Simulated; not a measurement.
Species: C₂H₄F₂O, charge 0, singlet. C2H4F2O (2,2-difluoroethanol, SMILES OCC(F)F).
B3LYP-D3(BJ)/def2-TZVP minimum from the program:
```xyz
9

O     -1.4549     0.7351     0.9606
C     -0.9006    -0.3610     0.2571
C      0.5690    -0.0695     0.0593
F      1.1795    -1.1908    -0.4353
F      0.7435     0.9259    -0.8560
H     -2.4132     0.6549     0.9665
H     -1.3544    -0.4993    -0.7301
H     -0.9853    -1.2960     0.8223
H      1.0746     0.2265     0.9807
```

Total energies in hartree. Open shells are spin-unrestricted; no spin-orbit coupling. Cores are frozen in correlated methods. No relativity. Where a partner has so few electrons that a lower coupled-cluster level is exact, that level stands in.

| species | HF/cc-pVTZ | CCSD(T)/cc-pVTZ | HF/cc-pVQZ | CCSD(T)/cc-pVQZ | CCSD(T)/cc-pVDZ | CCSDT(Q)/cc-pVDZ |
|---|---|---|---|---|---|---|
| 1: C2H4F2O (2,2-difluoroethanol, SMILES OCC(F)F) | -351.93202 | -353.06582 | -351.96001 | -353.17904 | -352.69596 | -352.69858 |
| 2: O (triplet) | -74.81176 | -74.97396 | -74.81729 | -74.99357 | -74.90995 | -74.91013 |
| 3: C (triplet) | -37.69157 | -37.78076 | -37.69331 | -37.78654 | -37.76038 | -37.76071 |
| 4: F (doublet) | -99.40552 | -99.62036 | -99.41377 | -99.65026 | -99.52757 | -99.52776 |
| 5: H (doublet) | -0.49981 | -0.49981 | -0.49995 | -0.49995 | -0.49928 | -0.49928 |

Problem. Work out the atomisation energy (electronic, to ground-state atoms) in kcal/mol: take Hartree-Fock from cc-pVQZ, extrapolate the CCSD(T) correlation energy as X^-3 (X = 3, 4), and add CCSDT(Q) - CCSD(T) in cc-pVDZ. 1 hartree = 627.51 kcal/mol.

Solution. 
Species 1: correlation (64·(-1.21903) - 27·(-1.13380))/37 = -1.28122; step -0.00262; E1 = -351.96001 + (-1.28122) + (-0.00262) = -353.24385
Species 2: correlation (64·(-0.17628) - 27·(-0.16220))/37 = -0.18655; step -0.00018; E2 = -74.81729 + (-0.18655) + (-0.00018) = -75.00402
Species 3: correlation (64·(-0.09323) - 27·(-0.08919))/37 = -0.09618; step -0.00033; E3 = -37.69331 + (-0.09618) + (-0.00033) = -37.78982
Species 4: correlation (64·(-0.23649) - 27·(-0.21484))/37 = -0.25229; step -0.00019; E4 = -99.41377 + (-0.25229) + (-0.00019) = -99.66625
Species 5: correlation (64·(0.00000) - 27·(0.00000))/37 = 0.00000; step +0.00000; E5 = -0.49995 + (0.00000) + (+0.00000) = -0.49995
-1·E1 +1·E2 +2·E3 +2·E4 +4·E5 = 1.32789 hartree = 833.3 kcal/mol.
